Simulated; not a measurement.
Relaxation of NiCl2(CO)2 (NiC₂Cl₂O₂) with RKS B3LYP-D4/def2-SVP.

```sh
$ dft run in.yaml --threads 4 --pin off --events-out ev --progress --plain --max-ram 8704MiB
```

```yaml
crystal:
  periodic: [false, false, false]
  atoms:
    - {symbol: Ni, position_ang: [0.448719, 0.438428, 0.029139]}
    - {symbol: Cl, position_ang: [1.671732, 0.335729, -1.781128]}
    - {symbol: Cl, position_ang: [0.271748, 1.563609, 1.895157]}
    - {symbol: C, position_ang: [-1.427383, 0.683872, -0.521439]}
    - {symbol: O, position_ang: [-2.474403, 0.995566, -0.798831]}
    - {symbol: C, position_ang: [0.619383, -1.473348, 0.475602]}
    - {symbol: O, position_ang: [0.890204, -2.543856, 0.701481]}
basis:
  gaussian: {orbitals: def2-SVP}
hamiltonian: {xc: {name: B3LYP}, dispersion: d4}
scf: {lower_state_search: "off"}
output: {orbitals: {seedname: orbitals}}
relax: {f_tol: 0.02, max_steps: 100}
```

Run time 24 s (4 threads of Arm Neoverse V1 on a shared host).

Positions (Å) and forces (eV/Å) at steps 1, 2, 3, 4, 5, 6, 7, 8, 10, 11 of 11:

```xyz
7
step=1 energy=-72242.1476 eV
Ni    0.449    0.438    0.029   -0.119   -0.118   -0.018
Cl    1.672    0.336   -1.781   -0.615   -0.211    0.303
Cl    0.272    1.564    1.895   -0.208   -0.590   -0.343
C    -1.427    0.684   -0.521    0.786    0.695   -0.221
O    -2.474    0.996   -0.799   -0.391   -0.144    0.018
C     0.619   -1.473    0.476    0.697    0.755    0.314
O     0.890   -2.544    0.701   -0.151   -0.387   -0.052
7
step=2 energy=-72242.4929 eV
Ni    0.435    0.425    0.028   -0.589   -0.575   -0.041
Cl    1.518    0.228   -1.834   -0.323   -0.185    0.094
Cl    0.158    1.410    1.933   -0.188   -0.313   -0.120
C    -1.392    0.801   -0.594    0.566    0.686    0.057
O    -2.455    1.110   -0.822    0.108   -0.277    0.016
C     0.733   -1.445    0.557    0.699    0.544    0.018
O     1.003   -2.529    0.732   -0.272    0.120   -0.023
7
step=3 energy=-72242.8387 eV
Ni    0.401    0.391    0.025   -0.614   -0.599   -0.034
Cl    1.374    0.101   -1.872   -0.124   -0.187   -0.107
Cl    0.025    1.266    1.953   -0.197   -0.124    0.087
C    -1.323    0.950   -0.641   -0.010    0.401    0.345
O    -2.422    1.172   -0.823    0.744   -0.229   -0.054
C     0.883   -1.382    0.619    0.414   -0.056   -0.328
O     1.064   -2.498    0.740   -0.212    0.793    0.091
7
step=4 energy=-72243.0416 eV
Ni    0.324    0.315    0.019    0.432    0.458    0.060
Cl    1.228   -0.023   -1.912   -0.165   -0.121   -0.173
Cl   -0.103    1.122    1.976   -0.132   -0.168    0.178
C    -1.212    1.080   -0.585   -2.000   -0.065   -0.546
O    -2.321    1.180   -0.857    1.726    0.194    0.316
C     1.004   -1.275    0.581   -0.065   -1.743    0.247
O     1.081   -2.399    0.776    0.205    1.446   -0.083
7
step=5 energy=-72243.2027 eV
Ni    0.329    0.323    0.021    0.037    0.040    0.027
Cl    1.072   -0.123   -1.973   -0.102   -0.012    0.016
Cl   -0.209    0.967    2.027   -0.011   -0.106   -0.032
C    -1.196    1.140   -0.612   -0.278   -0.188    0.004
O    -2.274    1.313   -0.912    0.289    0.247   -0.046
C     1.066   -1.261    0.606   -0.157   -0.260   -0.065
O     1.211   -2.359    0.843    0.223    0.279    0.095
7
step=6 energy=-72243.2986 eV
Ni    0.271    0.265    0.017   -0.020   -0.013   -0.005
Cl    0.935   -0.190   -2.009   -0.064   -0.005    0.081
Cl   -0.280    0.826    2.049   -0.002   -0.061   -0.089
C    -1.191    1.187   -0.633   -0.999    0.052   -0.202
O    -2.232    1.491   -0.979    1.076   -0.053    0.248
C     1.115   -1.257    0.627    0.036   -0.991    0.153
O     1.382   -2.323    0.928   -0.027    1.071   -0.185
7
step=7 energy=-72243.3747 eV
Ni    0.191    0.187    0.011    0.008    0.008   -0.013
Cl    0.821   -0.261   -2.026   -0.044   -0.013    0.066
Cl   -0.355    0.711    2.052   -0.013   -0.037   -0.063
C    -1.193    1.219   -0.639   -1.355    0.402   -0.463
O    -2.168    1.669   -1.026    1.438   -0.445    0.509
C     1.149   -1.260    0.635    0.325   -1.322    0.401
O     1.555   -2.265    0.994   -0.359    1.407   -0.437
7
step=8 energy=-72243.4592 eV
Ni    0.107    0.104    0.006   -0.026   -0.022    0.003
Cl    0.717   -0.362   -2.029   -0.017   -0.009    0.016
Cl   -0.459    0.612    2.044   -0.010   -0.015   -0.014
C    -1.194    1.234   -0.640   -0.211    0.056   -0.082
O    -2.063    1.839   -1.038    0.260   -0.058    0.093
C     1.165   -1.261    0.640    0.048   -0.209    0.054
O     1.727   -2.167    1.018   -0.044    0.257   -0.070
7
step=10 energy=-72243.4860 eV
Ni    0.025    0.022   -0.002   -0.008    0.001    0.017
Cl    0.626   -0.453   -2.036   -0.009   -0.007    0.002
Cl   -0.552    0.523    2.035   -0.008   -0.008   -0.001
C    -1.189    1.244   -0.641    0.004   -0.010   -0.012
O    -1.951    1.978   -1.035    0.005    0.022    0.000
C     1.175   -1.256    0.642   -0.003   -0.002   -0.013
O     1.866   -2.058    1.037    0.020    0.005    0.006
7
step=11 energy=-72243.4876 eV
Ni    0.007    0.006    0.000   -0.002   -0.002    0.000
Cl    0.599   -0.479   -2.035   -0.003   -0.002    0.000
Cl   -0.578    0.499    2.036   -0.003   -0.003    0.000
C    -1.185    1.248   -0.642    0.001    0.000    0.000
O    -1.921    2.008   -1.037    0.003    0.003    0.000
C     1.180   -1.253    0.642    0.000    0.001    0.000
O     1.898   -2.030    1.037    0.003    0.003    0.000
```
